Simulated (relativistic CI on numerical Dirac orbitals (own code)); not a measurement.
Computed by Dirac-Coulomb-Breit CI, separate exchange-only KLI orbitals for each configuration, a model potential for QED, unscaled Slater integrals (own radial code, finite nucleus).

Configurations in the expansion (outside the closed core [Kr] 4d10): 4f14.5s2.5p5, 4f14.5s.5p6, 4f14.5s2.5p4.5d, 4f14.5s.5p5.5d, 4f14.5s2.5p4.5f, 4f14.5s2.5p4.5g, 4f14.5s.5p5.5f, 4f13.5s2.5p6, 4f14.5p6.5d, 4f14.5s2.5p4.6s, 4f14.5s.5p4.5d2, 4f14.5s2.5p3.5d.5f, 4f14.5s.5p5.5g, 4f14.5s2.5p4.6p, 4f14.5p6.5f, 4f14.5p6.6s, 4f13.5s2.5p5.5d, 4f14.5s.5p4.5d.6s, 4f14.5s2.5p3.5f.6s, 4f14.5s.5p5.6s, 4f14.5s2.5p4.6d, 4f14.5p6.5g, 4f14.5s.5p4.5d.5g, 4f14.5s.5p5.6p, 4f14.5s2.5p3.5d2, 4f14.5s2.5p2.5d3, 4f14.5s.5p3.5d3, 4f14.5s2.5p2.5d2.5f, 4f14.5s2.5p2.5d2.5g, 4f14.5s.5p3.5d2.5f, 4f14.5s2.5p3.6s2, 4f14.5s2.5p2.5d.6s2, 4f14.5s.5p3.5d.6s2, 4f14.5s2.5p2.5f.6s2, 4f14.5s2.5p2.5g.6s2, 4f14.5s.5p3.5f.6s2. Double excitations out of closed p, d and f shells are left out; levels of such configurations are missing from the list, as are those of other unlisted configurations, and high levels can miss mixing partners. These lack a partner that the ground configuration has and come out too high: 4f14.5s2.5p4.6s, 4f14.5s.5p5.5g, 4f14.5s2.5p4.6p, 4f13.5s2.5p5.5d, 4f14.5s.5p5.6s.

At this charge energies of transitions that change n are usually good to better than 1 %, and those within a shell (Δn = 0) to a few per cent.

Outline of the computed level scheme of Md XXXV. Lowest level of each configuration: 4f14.5s2.5p5 2P°_3/2 at 0.000 eV; 4f14.5s2.5p4.5d 4D_3/2 at 126.901 eV; 4f14.5s.5p6 2S_1/2 at 219.343 eV; 4f14.5s2.5p3.5d2 4F°_3/2 at 259.698 eV.

Some strong electric-dipole decays among the lowest 45 levels: 4f14.5s2.5p4.5d 2S_1/2 → 4f14.5s2.5p5 2P°_3/2 (4.3e+12 s⁻¹); 4f14.5s2.5p4.5d 2D_5/2 → 4f14.5s2.5p5 2P°_3/2 (3.3e+12 s⁻¹); 4f14.5s2.5p4.5d 2P_3/2 → 4f14.5s2.5p5 2P°_3/2 (3.0e+12 s⁻¹); 4f14.5s.5p6 2S_1/2 → 4f14.5s2.5p5 2P°_3/2 (1.3e+12 s⁻¹); 4f14.5s2.5p4.5d 2D_3/2 → 4f14.5s2.5p5 2P°_1/2 (1.2e+12 s⁻¹); 4f14.5s2.5p4.5d 2D_5/2 → 4f14.5s2.5p5 2P°_3/2 (1.1e+12 s⁻¹); 4f14.5s2.5p4.5d 2P_3/2 → 4f14.5s2.5p5 2P°_3/2 (7.2e+11 s⁻¹); 4f14.5s2.5p3.5d2 2G°_7/2 → 4f14.5s2.5p4.5d 4D_5/2 (4.5e+11 s⁻¹).

LS names give the leading component of a level, which can be under half, so a name can repeat, a term be missing and a line seem to break the LS rules.

Run time: the calculation behind this took 13 s on one thread of AMD EPYC 9R45 (Zen 5). The host was shared, so the time is rough.
